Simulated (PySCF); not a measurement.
PySCF job for HSZn, SMILES [SH][Zn] (connectivity only; charge and spin as stated), neutral, multiplicity 2, PBE/def2-TZVPD. Coordinates come from a B3LYP-D3(BJ)/def2-TZVP optimisation. The multiplicity is an assumed one; other spin states were not compared. The isomer is the one that the SMILES or the coordinates give; other isomers of the formula were not compared.

```python
import numpy as np
from pyscf import gto, scf, dft, lo
from pyscf.data import radii
from pyscf.prop.polarizability import uks as pol

mol = gto.M(
    atom='''
    Zn    0.00152451    0.82764062    0.00000000
    S    -0.08172816   -1.45567440    0.00000000
    H     1.26191514   -1.53842817    0.00000000
    ''',
    basis='def2-TZVPD',
    charge=0,
    spin=1,
    max_memory=1600,
    verbose=4,
)
mf = dft.UKS(mol, xc='pbe').density_fit(auxbasis='def2-universal-jkfit')
mf.grids.level = 3
mf.conv_tol = 1e-10
mf.max_cycle = 100
mf.kernel()
fine, coarse = mf.grids, dft.Grids(mol).set(level=1).build(with_non0tab=True)
for _ in range(3):  # follow internal instabilities
    mf.grids = coarse
    mo, _, stable, _ = mf.stability(return_status=True, nroots=4)
    mf.grids = fine
    if stable:
        break
    mf.kernel(mf.make_rdm1(mo, mf.mo_occ))
mf.analyze()

# [left out here: the lines that compute and print the populations, bond orders and multipoles]
```

Output:

```
[...]
MO #71  energy= 1.528352555126     | 1.52941409437384   occ= 0 | 0
MO #72  energy= 1.55803164679551   | 1.56901395281129   occ= 0 | 0
MO #73  energy= 1.56181959370658   | 1.57321654035479   occ= 0 | 0
MO #74  energy= 1.58585581831384   | 1.59676363126535   occ= 0 | 0
MO #75  energy= 1.58651569047442   | 1.60089274941545   occ= 0 | 0
MO #76  energy= 1.66619199708616   | 1.67868697522419   occ= 0 | 0
MO #77  energy= 1.70336532103756   | 1.71727343296652   occ= 0 | 0
MO #78  energy= 1.73566390821812   | 1.73861083273738   occ= 0 | 0
MO #79  energy= 1.85704147437799   | 1.8650387706106    occ= 0 | 0
MO #80  energy= 1.86223590838599   | 1.8694705321804    occ= 0 | 0
MO #81  energy= 1.94092118759214   | 1.94397837764893   occ= 0 | 0
MO #82  energy= 2.08268863307768   | 2.10380602169162   occ= 0 | 0
MO #83  energy= 2.12617735749366   | 2.12680445937303   occ= 0 | 0
MO #84  energy= 2.1488312471015    | 2.1579130609659    occ= 0 | 0
MO #85  energy= 2.25844084154259   | 2.26735931563894   occ= 0 | 0
MO #86  energy= 2.26545837321244   | 2.27438772626215   occ= 0 | 0
MO #87  energy= 2.45594106537749   | 2.46983736002495   occ= 0 | 0
MO #88  energy= 2.61243765513898   | 2.61342764928289   occ= 0 | 0
MO #89  energy= 2.91479191365929   | 2.91711084980173   occ= 0 | 0
MO #90  energy= 3.68955088763947   | 3.69406057916521   occ= 0 | 0
MO #91  energy= 4.6254551890164    | 4.63154421828042   occ= 0 | 0
MO #92  energy= 4.63487374939947   | 4.64099298490215   occ= 0 | 0
MO #93  energy= 4.70046031565434   | 4.70846748527407   occ= 0 | 0
MO #94  energy= 4.70885562013985   | 4.71698013901089   occ= 0 | 0
MO #95  energy= 4.84989921554914   | 4.86126765744888   occ= 0 | 0
MO #96  energy= 6.35140230330488   | 6.35175552763652   occ= 0 | 0
MO #97  energy= 6.3514034511857    | 6.35175658879912   occ= 0 | 0
MO #98  energy= 6.35364254699636   | 6.35407486210893   occ= 0 | 0
MO #99  energy= 6.35400086114516   | 6.35443522793682   occ= 0 | 0
MO #100 energy= 6.35848480972793   | 6.35960024007123   occ= 0 | 0
MO #101 energy= 6.35855259083357   | 6.35964232505518   occ= 0 | 0
MO #102 energy= 6.38715402640719   | 6.38878513021868   occ= 0 | 0
MO #103 energy= 8.74786753304237   | 8.74975708983928   occ= 0 | 0
MO #104 energy= 8.83065312204531   | 8.83305951232813   occ= 0 | 0
MO #105 energy= 8.88064799622842   | 8.89084572406488   occ= 0 | 0
MO #106 energy= 18.9113268549282   | 18.9148580348783   occ= 0 | 0

To work with the spin densities directly, `use mulliken_meta_spin()` only printing them here.

 ** Mulliken spin pop alpha/beta on meta-lowdin orthogonal AOs **
 ** Mulliken Spin Density (per AO)  **
spin_pop of  0 Zn 1s        0.00000
spin_pop of  0 Zn 2s        0.00001
spin_pop of  0 Zn 3s        0.00004
spin_pop of  0 Zn 4s        0.57330
spin_pop of  0 Zn 5s        0.00177
spin_pop of  0 Zn 6s        0.00011
spin_pop of  0 Zn 2px      -0.00000
spin_pop of  0 Zn 2py       0.00000
spin_pop of  0 Zn 2pz      -0.00000
spin_pop of  0 Zn 3px      -0.00000
spin_pop of  0 Zn 3py      -0.00001
spin_pop of  0 Zn 3pz      -0.00000
spin_pop of  0 Zn 4px       0.00029
spin_pop of  0 Zn 4py       0.04789
spin_pop of  0 Zn 4pz       0.00283
spin_pop of  0 Zn 5px       0.00004
spin_pop of  0 Zn 5py       0.00321
spin_pop of  0 Zn 5pz       0.00013
spin_pop of  0 Zn 6px       0.00002
spin_pop of  0 Zn 6py      -0.00002
spin_pop of  0 Zn 6pz       0.00003
spin_pop of  0 Zn 7px       0.00001
spin_pop of  0 Zn 7py       0.00005
spin_pop of  0 Zn 7pz       0.00001
spin_pop of  0 Zn 3dxy     -0.00055
spin_pop of  0 Zn 3dyz     -0.00080
spin_pop of  0 Zn 3dz^2     0.00151
spin_pop of  0 Zn 3dxz     -0.00041
spin_pop of  0 Zn 3dx2-y2    0.00562
spin_pop of  0 Zn 4dxy      0.00025
spin_pop of  0 Zn 4dyz      0.00014
spin_pop of  0 Zn 4dz^2     0.00057
spin_pop of  0 Zn 4dxz      0.00017
spin_pop of  0 Zn 4dx2-y2    0.00113
spin_pop of  0 Zn 5dxy      0.00037
spin_pop of  0 Zn 5dyz      0.00027
spin_pop of  0 Zn 5dz^2     0.00135
spin_pop of  0 Zn 5dxz      0.00024
spin_pop of  0 Zn 5dx2-y2    0.00297
spin_pop of  0 Zn 6dxy      0.00001
spin_pop of  0 Zn 6dyz     -0.00002
spin_pop of  0 Zn 6dz^2     0.00066
spin_pop of  0 Zn 6dxz      0.00000
spin_pop of  0 Zn 6dx2-y2    0.00149
spin_pop of  0 Zn 4f-3      0.00000
spin_pop of  0 Zn 4f-2      0.00000
spin_pop of  0 Zn 4f-1      0.00000
spin_pop of  0 Zn 4f+0      0.00000
spin_pop of  0 Zn 4f+1      0.00000
spin_pop of  0 Zn 4f+2      0.00000
spin_pop of  0 Zn 4f+3      0.00000
spin_pop of  1 S 1s       -0.00000
spin_pop of  1 S 2s        0.00000
spin_pop of  1 S 3s        0.01461
spin_pop of  1 S 4s        0.00611
spin_pop of  1 S 5s        0.00006
spin_pop of  1 S 6s        0.00036
spin_pop of  1 S 2px      -0.00000
spin_pop of  1 S 2py       0.00003
spin_pop of  1 S 2pz      -0.00000
spin_pop of  1 S 3px       0.00253
spin_pop of  1 S 3py       0.32014
spin_pop of  1 S 3pz      -0.00265
spin_pop of  1 S 4px       0.00019
spin_pop of  1 S 4py       0.00552
spin_pop of  1 S 4pz      -0.00021
spin_pop of  1 S 5px       0.00001
spin_pop of  1 S 5py       0.00323
spin_pop of  1 S 5pz       0.00002
spin_pop of  1 S 6px       0.00000
spin_pop of  1 S 6py       0.00206
spin_pop of  1 S 6pz      -0.00001
spin_pop of  1 S 7px       0.00000
spin_pop of  1 S 7py       0.00044
spin_pop of  1 S 7pz       0.00000
spin_pop of  1 S 3dxy      0.00054
spin_pop of  1 S 3dyz      0.00013
spin_pop of  1 S 3dz^2     0.00016
spin_pop of  1 S 3dxz      0.00008
spin_pop of  1 S 3dx2-y2    0.00091
spin_pop of  1 S 4dxy     -0.00003
spin_pop of  1 S 4dyz     -0.00002
spin_pop of  1 S 4dz^2    -0.00002
spin_pop of  1 S 4dxz      0.00000
spin_pop of  1 S 4dx2-y2    0.00059
spin_pop of  1 S 5dxy      0.00003
spin_pop of  1 S 5dyz      0.00011
spin_pop of  1 S 5dz^2     0.00046
spin_pop of  1 S 5dxz      0.00000
spin_pop of  1 S 5dx2-y2    0.00096
spin_pop of  1 S 4f-3      0.00008
spin_pop of  1 S 4f-2      0.00000
spin_pop of  1 S 4f-1      0.00026
spin_pop of  1 S 4f+0      0.00009
spin_pop of  1 S 4f+1      0.00003
spin_pop of  1 S 4f+2      0.00000
spin_pop of  1 S 4f+3     -0.00003
spin_pop of  2 H 1s       -0.00608
spin_pop of  2 H 2s        0.00193
spin_pop of  2 H 3s        0.00002
spin_pop of  2 H 2px       0.00015
spin_pop of  2 H 2py       0.00096
spin_pop of  2 H 2pz      -0.00009
spin_pop of  2 H 3px       0.00047
spin_pop of  2 H 3py       0.00122
spin_pop of  2 H 3pz      -0.00004
 ** Mulliken Spin Density (per atom)  **
spin density of  0 Zn =      0.64467
spin density of  1 S =      0.35679
spin density of  2 H =     -0.00145
 ** Mulliken pop alpha/beta on meta-lowdin orthogonal AOs **
 ** Mulliken pop       alpha | beta **
pop of  0 Zn 1s        0.99999 | 0.99999
pop of  0 Zn 2s        0.99986 | 0.99985
pop of  0 Zn 3s        0.99966 | 0.99962
pop of  0 Zn 4s        0.95797 | 0.38468
pop of  0 Zn 5s        0.00710 | 0.00533
pop of  0 Zn 6s        0.00059 | 0.00048
pop of  0 Zn 2px       0.99998 | 0.99998
pop of  0 Zn 2py       0.99998 | 0.99998
pop of  0 Zn 2pz       0.99998 | 0.99998
pop of  0 Zn 3px       0.99997 | 0.99998
pop of  0 Zn 3py       0.99997 | 0.99998
pop of  0 Zn 3pz       0.99997 | 0.99998
pop of  0 Zn 4px       0.00126 | 0.00097
pop of  0 Zn 4py       0.05388 | 0.00600
pop of  0 Zn 4pz       0.01457 | 0.01174
pop of  0 Zn 5px       0.00067 | 0.00063
pop of  0 Zn 5py       0.00519 | 0.00197
pop of  0 Zn 5pz       0.00092 | 0.00080
pop of  0 Zn 6px       0.00016 | 0.00014
pop of  0 Zn 6py       0.00004 | 0.00006
pop of  0 Zn 6pz       0.00017 | 0.00014
pop of  0 Zn 7px       0.00004 | 0.00004
pop of  0 Zn 7py       0.00010 | 0.00005
pop of  0 Zn 7pz       0.00004 | 0.00003
pop of  0 Zn 3dxy      0.99739 | 0.99794
pop of  0 Zn 3dyz      0.99780 | 0.99860
pop of  0 Zn 3dz^2     0.99779 | 0.99628
pop of  0 Zn 3dxz      0.99850 | 0.99891
pop of  0 Zn 3dx2-y2    0.99592 | 0.99030
pop of  0 Zn 4dxy      0.00054 | 0.00029
pop of  0 Zn 4dyz      0.00066 | 0.00052
pop of  0 Zn 4dz^2     0.00077 | 0.00020
pop of  0 Zn 4dxz      0.00037 | 0.00020
pop of  0 Zn 4dx2-y2    0.00136 | 0.00023
pop of  0 Zn 5dxy      0.00122 | 0.00084
pop of  0 Zn 5dyz      0.00120 | 0.00093
pop of  0 Zn 5dz^2     0.00212 | 0.00077
pop of  0 Zn 5dxz      0.00107 | 0.00082
pop of  0 Zn 5dx2-y2    0.00373 | 0.00076
pop of  0 Zn 6dxy      0.00015 | 0.00014
pop of  0 Zn 6dyz      0.00000 | 0.00002
pop of  0 Zn 6dz^2     0.00069 | 0.00004
pop of  0 Zn 6dxz      0.00001 | 0.00001
pop of  0 Zn 6dx2-y2    0.00160 | 0.00011
pop of  0 Zn 4f-3      0.00000 | 0.00000
pop of  0 Zn 4f-2      0.00000 | 0.00000
pop of  0 Zn 4f-1      0.00000 | 0.00000
pop of  0 Zn 4f+0      0.00000 | 0.00000
pop of  0 Zn 4f+1      0.00000 | 0.00000
pop of  0 Zn 4f+2      0.00000 | 0.00000
pop of  0 Zn 4f+3      0.00000 | 0.00000
pop of  1 S 1s        0.99999 | 0.99999
pop of  1 S 2s        0.99981 | 0.99981
pop of  1 S 3s        0.92400 | 0.90939
pop of  1 S 4s        0.00783 | 0.00172
pop of  1 S 5s        0.00039 | 0.00032
pop of  1 S 6s        0.00060 | 0.00024
pop of  1 S 2px       0.99991 | 0.99991
pop of  1 S 2py       0.99993 | 0.99989
pop of  1 S 2pz       0.99994 | 0.99994
pop of  1 S 3px       0.62132 | 0.61879
pop of  1 S 3py       0.93707 | 0.61693
pop of  1 S 3pz       0.97375 | 0.97641
pop of  1 S 4px       0.00252 | 0.00233
pop of  1 S 4py       0.00597 | 0.00045
pop of  1 S 4pz       0.00326 | 0.00347
pop of  1 S 5px       0.00016 | 0.00015
pop of  1 S 5py       0.00390 | 0.00067
pop of  1 S 5pz       0.00017 | 0.00015
pop of  1 S 6px       0.00003 | 0.00003
pop of  1 S 6py       0.00262 | 0.00056
pop of  1 S 6pz       0.00004 | 0.00005
pop of  1 S 7px       0.00003 | 0.00003
pop of  1 S 7py       0.00052 | 0.00008
pop of  1 S 7pz       0.00001 | 0.00001
pop of  1 S 3dxy      0.00200 | 0.00147
pop of  1 S 3dyz      0.00211 | 0.00198
pop of  1 S 3dz^2     0.00309 | 0.00292
pop of  1 S 3dxz      0.00102 | 0.00095
pop of  1 S 3dx2-y2    0.00796 | 0.00705
pop of  1 S 4dxy      0.00042 | 0.00045
pop of  1 S 4dyz      0.00119 | 0.00122
pop of  1 S 4dz^2     0.00020 | 0.00023
pop of  1 S 4dxz      0.00010 | 0.00010
pop of  1 S 4dx2-y2    0.00098 | 0.00039
pop of  1 S 5dxy      0.00010 | 0.00007
pop of  1 S 5dyz      0.00059 | 0.00048
pop of  1 S 5dz^2     0.00054 | 0.00008
pop of  1 S 5dxz      0.00001 | 0.00001
pop of  1 S 5dx2-y2    0.00104 | 0.00008
pop of  1 S 4f-3      0.00015 | 0.00007
pop of  1 S 4f-2      0.00001 | 0.00001
pop of  1 S 4f-1      0.00044 | 0.00018
pop of  1 S 4f+0      0.00031 | 0.00021
pop of  1 S 4f+1      0.00021 | 0.00018
pop of  1 S 4f+2      0.00002 | 0.00002
pop of  1 S 4f+3      0.00009 | 0.00012
pop of  2 H 1s        0.43468 | 0.44077
pop of  2 H 2s        0.00554 | 0.00361
pop of  2 H 3s        0.00069 | 0.00066
pop of  2 H 2px       0.00141 | 0.00126
pop of  2 H 2py       0.00167 | 0.00072
pop of  2 H 2pz       0.00168 | 0.00177
pop of  2 H 3px       0.00106 | 0.00059
pop of  2 H 3py       0.00144 | 0.00022
pop of  2 H 3pz       0.00052 | 0.00056
In total            24.00000 | 23.00000
 [note: PySCF takes these on meta-Lowdin orbitals]
 ** Mulliken atomic charges   ( Nelec_alpha | Nelec_beta ) **
charge of  0Zn =      0.55473  (    15.04497     14.40030 )
charge of  1S =     -0.65587  (     8.50633      8.14954 )
charge of  2H =      0.10114  (     0.44870      0.45016 )
Dipole moment(X, Y, Z, Debye):  0.59751,  1.64955, -0.00000
Mulliken charges [ 0.1516 -0.344   0.1924] spin [ 0.7026  0.3113 -0.0139]
lowdin charges [ 0.3018  0.0038 -0.3056] spin [0.6696 0.3256 0.0048]
meta_lowdin charges [ 0.5547 -0.6559  0.1011] spin [ 0.6447  0.3568 -0.0015]
bond order Zn1-S2: Mayer 1.098, Wiberg (Lowdin) 1.672
bond order Zn1-H3: Mayer 0.016, Wiberg (Lowdin) 0.209
bond order S2-H3: Mayer 0.958, Wiberg (Lowdin) 1.628
dipole / D [ 0.5975  1.6495 -0.    ] traceless quadrupole (Buckingham) / D A [[ 4.4839 -2.231  -0.    ]
 [-2.231  -3.2201  0.    ]
 [-0.      0.     -1.2638]]
ESP charges [ 0.2248 -0.3621  0.1373]
Isotropic polarizability 62.3771526116
Polarizability anisotropy 31.4115699452
```

Self-consistency was reached.

Cost: roughly 50 core-seconds.
